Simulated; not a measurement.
AlH$_{5}$OSi$_{2}$ (`[SiH3][SiH]1[O][AlH]1`). Total charge 0; spin multiplicity 1.

```xyz
9

Si    1.5905   -0.7156   -0.0554
Si   -0.7225   -0.3835   -0.1597
O    -1.3964    0.5379    1.0960
Al   -1.8091    1.6169   -0.2018
H     2.0426   -1.3078   -1.3449
H     2.2827    0.5869    0.1404
H     1.9829   -1.6338    1.0501
H    -1.4007   -1.6991   -0.3615
H    -2.5699    2.9981   -0.1631
```

Question: List the harmonic frequencies (cm⁻¹, unscaled) at PBE0-D4/def2-TZVP. (An estimate is asked.)

Answer: The calculation gave: 93, 107, 157, 360, 402, 432, 472, 486, 527, 643, 714, 778, 843, 879, 929, 939, 1948, 2169, 2204, 2216, 2222.

Question: Is this a minimum?

Answer: Yes, all 21 modes are real.

Question: Give the ideal-gas thermochemistry at 298.15 K and 1 bar (rigid rotor, harmonic oscillator; point group C1, symmetry number 1).

Answer: Zero-point energy 116.8 kJ/mol; H(298) − E = 137.9 kJ/mol; entropy 346.3 J/(mol·K), of which translation 166.8, rotation 112.8, vibration 66.7; G(298) − E = 34.6 kJ/mol. Modes under 100 cm⁻¹ are hindered rotations or soft bends, so the harmonic entropy is rough.

Question: Rotational constants (cm⁻¹)?

Answer: 0.3132, 0.05495, 0.05319.

Wall times of runs on this molecule (9 atoms): PBE0-D4/def2-TZVP relaxation, 41 s; PBE0-D4/def2-TZVP vibrational analysis, 2.3 min. They ran on 2 threads of Arm Neoverse V2. The hosts were shared, so the times are rough. The program was a development build.
